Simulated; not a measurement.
`[CH3][AlH][BH]N` + `CC` → `CC[BH][AlH][CH3]` + NH₃  (formal exchange of groups at a B–N bond)

Calculated with an electronic-structure code (gas phase, PBE0-D4/def2-TZVP geometries, no zero-point term in ΔE). CBS: MP2 limit from def2 TZ/QZ plus the TZ coupled-cluster correction, frozen cores. This one scheme is used for every species. DFT in def2-TZVPP. B3LYP here is the variant with VWN-RPA as its local correlation; programs differ in this. Each species was taken in one conformer, which may not be the lowest.

Is it downhill or uphill in electronic energy at CCSD(T)/CBS, and by how much? (An estimate is asked.)

The program gave: Uphill: ΔE = +1.52 eV.

What do these levels give: r2SCAN-D4, PBE0-D4, ωB97M-V, B2PLYP, PBE, r2SCAN, B3LYP, HF/def2-TZVPP, SCS-MP2/def2-TZVPP, MP2/def2-QZVPP, HF/CBS(def2), CCSD/CBS(def2)? (Estimate.)

Computed: r2SCAN-D4 1.57, PBE0-D4 1.55, ωB97M-V 1.58, B2PLYP 1.62, PBE 1.60, r2SCAN 1.58, B3LYP 1.65, HF/def2-TZVPP 1.58, SCS-MP2/def2-TZVPP 1.57, MP2/def2-QZVPP 1.54, HF/CBS(def2) 1.57, CCSD/CBS(def2) 1.52 eV.

Largest T1 diagnostic among the species: 0.012.

The D4 term adds −0.06 eV with B3LYP and −0.03 eV with PBE0; it sums over pairs of atoms, weighted by their polarisabilities, and B3LYP, whose exchange is more repulsive, gets the larger term.

Wall times of runs on species here (4 to 15 atoms): B97M-V/def2-TZVPP single point (3 runs), 1.2 to 19 s each on 2 threads; CCSD(T)/def2-TZVPP single point (4 runs), 1.6 s to 19 min each on 2 to 4 threads. They ran on various AMD EPYC and Arm Neoverse processors (where recorded). Some hosts were shared with other jobs. The program was a development build.
